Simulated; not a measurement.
The numbers below are computed, except where a source is named.
A nucleus of charge 101.75 with 102 electrons, 102 electrons, occupied as [Rn] 5f14 7s2.

Code: a radial shooting solver on a logarithmic mesh with Libxc functionals. Model: Dirac Kohn-Sham, LDA (Slater exchange, Perdew-Wang correlation), spin-unpolarised, spherical densities, point nucleus.

Energy parts (eV):
part                       energy
total                  -994683.76
kinetic                1308121.57
electron-nucleus      -2653377.09
Hartree                 365905.33
exchange-correlation    -15333.57

Orbitals (lengths in bohr, moments of r in powers of bohr; r(max) is where P^2 peaks; r(90%) holds 90 % of the orbital's charge):
orbital,occ.,eigenvalue (eV),r(90%),r(max),<1/r>,<r^2>
1s1/2,2,-148941.5,0.0218,0.006637,150.4,0.0001933
2s1/2,2,-28940.22,0.0766,0.04121,38.95,0.002800
2p1/2,2,-27978.81,0.0657,0.02845,38.74,0.001882
2p3/2,4,-21569.65,0.0812,0.03877,25.63,0.003038
3s1/2,2,-7523.819,0.186,0.1172,13.93,0.01825
3p1/2,2,-7090.050,0.179,0.1078,13.79,0.01622
3p3/2,4,-5574.483,0.207,0.1281,10.30,0.02224
3d3/2,4,-4921.897,0.184,0.09760,10.21,0.01647
3d5/2,6,-4635.315,0.192,0.1028,9.592,0.01803
4s1/2,2,-2018.078,0.388,0.2598,5.964,0.08303
4p1/2,2,-1817.840,0.389,0.2550,5.838,0.08182
4p3/2,4,-1402.942,0.443,0.2932,4.641,0.1073
4d3/2,4,-1095.639,0.444,0.2795,4.472,0.1040
4d5/2,6,-1022.940,0.459,0.2899,4.253,0.1116
4f5/2,6,-617.5393,0.450,0.2408,4.021,0.09993
4f7/2,8,-597.1291,0.457,0.2452,3.939,0.1034
5s1/2,2,-463.6476,0.772,0.5262,2.718,0.3357
5p1/2,2,-380.3495,0.801,0.5362,2.600,0.3568
5p3/2,4,-270.6118,0.919,0.6118,2.136,0.4697
5d3/2,4,-151.1406,1.02,0.6450,1.916,0.5636
5d5/2,6,-135.0891,1.06,0.6685,1.825,0.6100
6s1/2,2,-60.6519,1.73,1.103,1.116,1.653
6p1/2,2,-36.0031,1.97,1.194,0.9841,2.088
6p3/2,4,-19.8538,2.46,1.429,0.7720,3.192
5f5/2,6,-4.1434,1.72,0.7838,1.284,1.416
7s1/2,2,-2.8170,5.92,3.173,0.3208,17.68
5f7/2,8,-1.8862,1.83,0.8016,1.232,1.613

The highest occupied level is 5f7/2 at -1.886 eV. The density falls to 0.001 e/bohr^3 at r = 5.03 bohr.

Timing: the run behind this took 0.42 s of wall time on one thread (processor not recorded).
